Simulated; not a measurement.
The cluster Ge3C4⁻. Charge -1, multiplicity 2. Geometry PBE0-D4/def2-SVP, that of the neutral singlet; atoms count from 1.

```xyz
7

Ge   -1.9245    0.9571   -0.3136
Ge    2.0489   -0.6986    0.1781
Ge   -0.5776   -1.1981    0.6281
C    -0.3722    1.0539    0.9925
C     0.7861    0.5711    1.1369
C     0.5988   -0.5845   -1.2395
C    -0.5595   -0.1009   -1.3825
```

The highest occupied level of the charge -1 doublet lies above zero (up to 0.13 eV). By energy differences its removal costs 1.41 eV (vertical, to the charge 0 singlet, at PBE0-D4/def2-TZVPD); a positive level beside a positive removal energy at the same level points to self-interaction error. The structure comes from a short search, and lower isomers may exist.

Problem. Estimate the Mulliken populations from the PBE0/def2-TZVPD orbitals of the program.

Solution. 
```csv
atom,charge (e),spin (α − β)
Ge1,-0.05,0.17
Ge2,-0.05,0.17
Ge3,0.02,-0.05
C4,-0.23,0.18
C5,-0.23,0.18
C6,-0.23,0.18
C7,-0.23,0.18
```
Mulliken values and Mayer orders depend strongly on the basis. With diffuse functions, as here, like atoms can get unlike values, and bond orders can come out too low or too high.

Problem. Where does the spin sit?

Solution. Summed by element: Ge 0.28, C 0.72, of 1 unpaired in all. Largest on single atoms: C7 0.18, C4 0.18, C5 0.18.

Problem. And the Mayer bond orders between bonded heavy atoms (over 0.3)?

Solution. Ge1–Ge3 0.53 (2.71 Å); Ge1–C4 0.58 (2.03 Å); Ge1–C7 0.58 (2.03 Å); Ge2–Ge3 0.53 (2.71 Å); Ge2–C5 0.58 (2.03 Å); Ge2–C6 0.58 (2.03 Å); Ge3–C4 0.35 (2.29 Å); Ge3–C5 0.35 (2.29 Å); Ge3–C6 0.35 (2.29 Å); Ge3–C7 0.35 (2.29 Å); C4–C5 2.33 (1.26 Å); C6–C7 2.33 (1.26 Å).
